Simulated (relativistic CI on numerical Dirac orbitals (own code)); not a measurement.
**Electric-dipole transitions in Lr26+**

These numbers are calculated, not measured: Dirac-Coulomb-Breit CI, orbitals from a KLI potential per configuration, model QED, unscaled Slater integrals (own radial code, finite nucleus).

Configuration list (outside the closed core [Kr] 4d10): 4f¹⁴5s²5p⁶5d⁹, 4f¹⁴5s²5p⁶5d⁸5f, 4f¹⁴5s²5p⁵5d¹⁰, 4f¹⁴5s²5p⁶5d⁸6s, 4f¹⁴5s²5p⁶5d⁸5g, 4f¹⁴5s²5p⁵5d⁹5f, 4f¹⁴5s5p⁶5d¹⁰, 4f¹⁴5s²5p⁶5d⁸6p, 4f¹⁴5s²5p⁶5d⁷5f6s, 4f¹⁴5s²5p⁶5d⁷6s6p, 4f¹⁴5s²5p⁵5d⁹5g, 4f¹⁴5s5p⁶5d⁹5f, 4f¹⁴5s²5p⁶5d⁸6d, 4f¹⁴5s²5p⁵5d⁹6s, 4f¹⁴5s²5p⁶5d⁷5f5g, 4f¹⁴5s²5p⁶5d⁸7s, 4f¹⁴5s²5p⁶5d⁸6f, 4f¹⁴5s²5p⁶5d⁸7p, 4f¹⁴5s²5p⁵5d⁹6d, 4f¹⁴5s²5p⁶5d⁸7f, 4f¹⁴5s²5p⁶5d⁸8p, 4f¹³5s²5p⁶5d¹⁰, 4f¹⁴5s5p⁶5d⁸6s6p, 4f¹⁴5s²5p⁶5d⁷6s², 4f¹⁴5s²5p⁶5d⁶5f6s², 4f¹⁴5s²5p⁶5d⁶5g6s², 4f¹⁴5s²5p⁵5d⁷5f6s², 4f¹⁴5p⁶5d¹⁰6s, 4f¹⁴5p⁵5d¹⁰5f6s. Double excitations out of closed p, d and f shells are left out; levels of such configurations are missing from the list, as are those of other unlisted configurations, and high levels can miss mixing partners.

```
λ vac (nm)                         Lower                         Upper   A (s⁻¹)        gf  Branching (%)
    3.8105       4f¹⁴5s²5p⁶5d⁹ ²D5/2 [1]  4f¹⁴5s²5p⁵5d⁹6s ²F°7/2 [182]  1.63e+12  2.83e+00           98.7
    4.4220       4f¹⁴5s²5p⁶5d⁹ ²D3/2 [2]   4f¹⁴5s²5p⁵5d¹⁰ ²P°1/2 [145]  5.68e+12  3.33e+00           99.6
    4.7940       4f¹⁴5s²5p⁶5d⁹ ²D3/2 [2]  4f¹⁴5s²5p⁶5d⁸6p ²F°5/2 [135]  9.77e+11  2.02e+00           84.6
    5.3151       4f¹⁴5s²5p⁶5d⁹ ²D5/2 [1]  4f¹⁴5s²5p⁶5d⁸6p ²F°7/2 [112]  2.00e+12  6.78e+00           99.2
    5.3218       4f¹⁴5s²5p⁶5d⁹ ²D5/2 [1]  4f¹⁴5s²5p⁶5d⁸6p ²P°3/2 [111]  1.86e+12  3.16e+00           96.0
    5.3519       4f¹⁴5s²5p⁶5d⁹ ²D3/2 [2]  4f¹⁴5s²5p⁶5d⁸6p ²D°3/2 [115]  2.72e+12  4.66e+00           99.4
    5.3615       4f¹⁴5s²5p⁶5d⁹ ²D5/2 [1]  4f¹⁴5s²5p⁶5d⁸6p ²D°5/2 [109]  1.63e+12  4.21e+00           98.0
    5.7977       4f¹⁴5s²5p⁶5d⁹ ²D5/2 [1]  4f¹⁴5s²5p⁶5d⁸5f ²P°3/2 [100]  6.69e+12  1.35e+01          100.0
    5.8037       4f¹⁴5s²5p⁶5d⁹ ²D5/2 [1]   4f¹⁴5s²5p⁶5d⁸5f ²F°7/2 [98]  6.71e+12  2.71e+01          100.0
    5.8053       4f¹⁴5s²5p⁶5d⁹ ²D3/2 [2]  4f¹⁴5s²5p⁶5d⁸5f ²F°5/2 [113]  7.46e+12  2.26e+01           99.6
    5.8408       4f¹⁴5s²5p⁶5d⁹ ²D5/2 [1]   4f¹⁴5s²5p⁶5d⁸5f ²F°5/2 [97]  5.67e+11  1.74e+00           99.5
    5.8621       4f¹⁴5s²5p⁶5d⁹ ²D5/2 [1]   4f¹⁴5s²5p⁶5d⁸5f ²D°5/2 [95]  5.42e+12  1.68e+01          100.0
    5.9324       4f¹⁴5s²5p⁶5d⁹ ²D3/2 [2]  4f¹⁴5s²5p⁶5d⁸5f ²D°3/2 [107]  4.76e+12  1.00e+01           99.9
    6.4413       4f¹⁴5s²5p⁶5d⁹ ²D3/2 [2]   4f¹⁴5s²5p⁶5d⁸5f ²P°1/2 [99]  1.61e+12  2.00e+00           99.7
    6.8163    4f¹⁴5s²5p⁶5d⁸5f ⁴D°5/2 [4]   4f¹⁴5s²5p⁶5d⁸5g ²G7/2 [281]  4.64e+11  2.58e+00           28.6
    6.8368    4f¹⁴5s²5p⁶5d⁸5f ⁴F°7/2 [5]   4f¹⁴5s²5p⁵5d⁹5f ⁴G9/2 [285]  4.24e+11  2.97e+00           19.8
    6.9202    4f¹⁴5s²5p⁶5d⁸5f ⁴G°9/2 [8]   4f¹⁴5s²5p⁵5d⁹5f ⁴G9/2 [285]  5.43e+11  3.90e+00           25.4
    6.9602  4f¹⁴5s²5p⁶5d⁸5f ⁴H°11/2 [10]   4f¹⁴5s²5p⁵5d⁹5f ⁴G9/2 [285]  7.99e+11  5.80e+00           37.3
    6.9911  4f¹⁴5s²5p⁶5d⁸5f ⁴H°13/2 [17]  4f¹⁴5s²5p⁵5d⁹5f ⁴G11/2 [305]  6.76e+11  5.94e+00           33.9
    7.0036   4f¹⁴5s²5p⁶5d⁸5f ²I°13/2 [7]  4f¹⁴5s²5p⁵5d⁹5f ²H11/2 [267]  6.49e+11  5.73e+00           36.2
    7.0508  4f¹⁴5s²5p⁶5d⁸5f ⁴I°15/2 [13]  4f¹⁴5s²5p⁵5d⁹5f ⁴H13/2 [282]  8.91e+11  9.29e+00           48.8
    7.1832   4f¹⁴5s²5p⁶5d⁸5f ²I°13/2 [7]  4f¹⁴5s²5p⁶5d⁸5g ²I13/2 [233]  3.04e+11  3.29e+00           27.3
    7.2304  4f¹⁴5s²5p⁶5d⁸5f ⁴H°11/2 [10]  4f¹⁴5s²5p⁶5d⁸5g ²I13/2 [233]  5.25e+11  5.76e+00           47.1
    7.2451   4f¹⁴5s²5p⁶5d⁸5f ²G°9/2 [16]  4f¹⁴5s²5p⁶5d⁸5g ²I11/2 [252]  6.05e+11  5.72e+00           54.7
    7.3079  4f¹⁴5s²5p⁶5d⁸5f ⁴I°11/2 [39]  4f¹⁴5s²5p⁶5d⁸5g ⁴K13/2 [389]  8.90e+11  9.97e+00           94.0
    7.3122   4f¹⁴5s²5p⁶5d⁸5f ²I°13/2 [7]  4f¹⁴5s²5p⁶5d⁸5g ²K15/2 [213]  8.30e+11  1.06e+01           90.2
    7.3287  4f¹⁴5s²5p⁶5d⁸5f ⁴I°15/2 [13]  4f¹⁴5s²5p⁶5d⁸5g ⁴I15/2 [232]  3.49e+11  4.49e+00           30.8
    7.3845  4f¹⁴5s²5p⁶5d⁸5f ⁴H°13/2 [17]  4f¹⁴5s²5p⁶5d⁸5g ⁴I15/2 [232]  7.34e+11  9.60e+00           64.7
    7.4529  4f¹⁴5s²5p⁶5d⁸5f ⁴G°11/2 [25]  4f¹⁴5s²5p⁶5d⁸5g ⁴H13/2 [258]  7.53e+11  8.78e+00           67.7
    7.4901  4f¹⁴5s²5p⁶5d⁸5f ⁴I°15/2 [13]  4f¹⁴5s²5p⁶5d⁸5g ⁴K17/2 [201]  8.73e+11  1.32e+01          100.0
```

Terms are leading LS components. Brackets give the number of a level in order of energy, since labels repeat. The list gives strong lines, with weight on those to low levels, without lines whose two gauges differ by over a factor of 2.5, among the lowest 400 of 6535 levels, so that lines to higher ones, which can be the strongest, are missing. Levels whose partners in the same complex of configurations lie outside the list can be far off, and so can their lines. Rates are taken at the computed energies, electric ones in the length gauge.

At this charge energies of transitions that change n are usually good to better than 1 %, and those within a shell (Δn = 0) to a few per cent.

LS names give the leading component of a level, which can be under half, so a name can repeat, a term be missing and a line seem to break the LS rules.

The run behind this needed 9 s of wall time on one thread of AMD EPYC 9R45 (Zen 5). The host was shared, so the time is rough.
